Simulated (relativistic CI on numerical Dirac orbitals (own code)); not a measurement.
## Ra12+: q coefficients and field-shift factors

Calculated at this level of theory: Dirac-Coulomb-Breit CI, separate exchange-only KLI orbitals for each configuration, derivatives by finite differences, unscaled Slater integrals, QED left out (own radial code, finite nucleus).

Configuration list (outside the closed core [Kr] 4d10 4f14): 5s²5p⁶5d⁸, 5s²5p⁶5d⁷5f, 5s²5p⁶5d⁷6s, 5s²5p⁵5d⁹, 5s²5p⁶5d⁷6p, 5s²5p⁶5d⁶6s², 5s²5p⁴5d¹⁰, 5s5p⁶5d⁹. Levels of other configurations are missing.

With x = (α/α₀)² − 1 an excitation energy changes as ω = ω₀ + qx; K = 2q/ω₀ is the relative enhancement. Terms are leading LS components, so labels can repeat. The field-shift factor is F = δν/δ⟨r²⟩ for the transition from the lowest level.

Lowest level 5s²5p⁶5d⁸ ³F4.

```
          Level  ω₀ (cm⁻¹)  q (cm⁻¹)  F (GHz/fm²)
  5s²5p⁶5d⁸ ¹D2      12537     -1086        0.947
  5s²5p⁶5d⁸ ³P0      38233      3662         2.44
  5s²5p⁶5d⁸ ³F3      44977     46440         5.17
  5s²5p⁶5d⁸ ³P2      58110     47340          6.4
  5s²5p⁶5d⁸ ³P1      64988     46310         7.26
  5s²5p⁶5d⁸ ¹G4      70428     44610         6.22
  5s²5p⁶5d⁸ ³F2     101097     92960         10.7
  5s²5p⁶5d⁸ ¹S0     139565     90450         11.6
5s²5p⁶5d⁷6s ⁵F5     446960   -225100          570
5s²5p⁶5d⁷6s ³F4     460633   -218500          553
5s²5p⁶5d⁷6s ³P2     471445   -224200          565
5s²5p⁶5d⁷6s ³D1     475988   -220700          559
5s²5p⁶5d⁷6s ³D3     476935   -218000          569
```

At this charge energies of transitions that change n are usually good to better than 1 %, and those within a shell (Δn = 0) to a few per cent. Terms inside the open d or f shell come out 10 to 20 % too wide with unscaled integrals. Levels and lines within the n = 5 or 6 shells can be off by up to 10 % or somewhat more, and those that change n by about 2 %, since core polarisation is missing.

(1) Which transition from the lowest level has the largest |K|?

Results:

(1) 5s²5p⁶5d⁸ ³F3 at 44977 cm⁻¹, K = 2.06.
